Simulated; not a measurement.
Reactions of CH₆N₂OSi (`C=N[SiH](N)O`).

Computed with an electronic-structure code on PBE0-D4/def2-TZVP structures; ΔE is electronic, products minus reactants. CCSD(T)/CBS is the MP2 limit (def2-TZVPP, def2-QZVPP) plus CCSD(T) − MP2 in def2-TZVPP, frozen cores. This one scheme is used for every species. DFT in def2-TZVPP. One conformer a species, not always the lowest.

| reaction | r2SCAN-D4 (kJ/mol) |
| --- | --- |
| `C=N[SiH](N)O` + HCl → `C=N[SiH](N)Cl` + H₂O | -3 |
| `C=N[SiH](N)O` + CH₃NH₂ → `CN[SiH](N)O` + `C=N` | -18 |
| `C=N[SiH](N)O` + `N[SiH](F)S` → `N[Si@H](F)S[Si@@H](N)O` + `C=N` | -34 |
| `C=N[SiH](N)O` + `N[SiH](O)O` → `N[Si@H](O)O[Si@@H](N)O` + `C=N` | -87 |
| `C=N[SiH](N)O` → `C=N` + `N[Si]O` | 197 |

(1) Give the CCSD(T)/CBS values in the same order. (An estimate is asked.)

Largest T1 diagnostic: 0.014, for `N[Si]O`.

Answers

(1) The program gave: -3, -20, -30, -89, 186 kJ/mol.

Wall times of runs on species here: PBE0-D4/def2-TZVP vibrational analysis (8 runs), 0.8 s to 2.2 min each. They ran on 2 to 4 threads of AMD EPYC 7R13 or Arm Neoverse V2 (where recorded). Some shared hosts; development build.
